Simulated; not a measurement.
The numbers below are computed, except where a source is named.
All-electron atom: Sc6+ in [Ne] 3s2 3p3.

Level of theory: scalar-relativistic Kohn-Sham, PBE, spin-polarised, spherical densities, point nucleus; open shells are filled with parallel spins first (a radial shooting solver on a logarithmic mesh with Libxc functionals).

Energy parts (eV):
| part | energy |
|---|---|
| total | -20470.500 |
| kinetic | 20633.329 |
| electron-nucleus | -47053.705 |
| Hartree | 6928.811 |
| exchange-correlation | -978.936 |

Orbitals (lengths in bohr, moments of r in powers of bohr; <r^-3> diverges for s and p1/2; r(90%) holds 90 % of the orbital's charge):
orbital  occ.  eigenvalue (eV)   <1/r>  r(90%)      <r>  <r^-3>
1s up       1        -4509.388   20.77   0.130  0.07304       -
1s down     1        -4508.146   20.77   0.130  0.07303       -
2s up       1        -582.1367   4.311   0.532   0.3424       -
2s down     1        -581.0560   4.311   0.531   0.3421       -
2p up       3        -496.8696   4.216   0.504   0.3062   225.5
2p down     3        -495.3221   4.214   0.503   0.3061   225.2
3s up       1        -149.5432   1.433    1.44   0.9840       -
3s down     1        -143.0228   1.427    1.46   0.9903       -
3p up       3        -126.4428   1.343    1.52    1.017   33.07
3p down     0        -120.1276   1.334    1.54    1.027   32.80
3d up       0         -91.7107   1.155    1.64    1.049   3.280
3d down     0         -86.1586   1.150    1.68    1.063   3.304
4s up       0         -61.1767  0.6528    3.01    2.128       -
4s down     0         -58.9515  0.6434    3.07    2.164       -
4p up       0         -53.6378  0.6118    3.23    2.261   9.106

The highest occupied level is 3p up at -126.44 eV. Spin moment in Bohr magnetons: 3.

The calculation behind this took 0.13 s of wall time on one thread (processor not recorded).
